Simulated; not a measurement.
Species: Ca4+. Configuration: [Ne] 3s2 3p4. All-electron calculation, scalar-relativistic Kohn-Sham, LDA (Slater exchange, Perdew-Wang correlation), spin-polarised, spherical densities, point nucleus; open shells are filled with parallel spins first. Program: a radial shooting solver on a logarithmic mesh with Libxc functionals.

Local quantities along the radius. ELF = 1/(1 + alpha^2) is the electron localisation function; alpha = (tau - tau_W)/tau_unif compares the Pauli kinetic energy density with that of the uniform gas (summed over spins). tau is taken from the large components.

r (bohr)	ELF	alpha
0.004557	1.000	0.01391
0.005747	1.000	0.01469
0.007306	1.000	0.01588
0.009287	1.000	0.01760
0.01181	1.000	0.02014
0.01501	0.999	0.02396
0.01908	0.999	0.02996
0.02406	0.998	0.03943
0.03059	0.997	0.05654
0.03889	0.992	0.08919
0.04943	0.976	0.1575
0.06284	0.911	0.3129
0.07989	0.689	0.6719
0.1016	0.363	1.323
0.1281	0.254	1.714
0.1628	0.394	1.241
0.207	0.677	0.6906
0.2631	0.830	0.4522
0.3345	0.849	0.4215
0.4252	0.675	0.6938
0.5363	0.206	1.963
0.6817	0.152	2.362
0.8667	0.643	0.7458
1.102	0.876	0.3759
1.401	0.859	0.4044
1.78	0.682	0.6827
2.245	0.268	1.651
2.854	0.024	6.383
3.629	0.001	42.03

On this mesh the ELF has minima near r = 0.13, 0.60 bohr, which separate the shells, and maxima near 0.30 (0.85), 1.2 (0.88).

The run behind this took 0.11 s of wall time on one thread (processor not recorded).
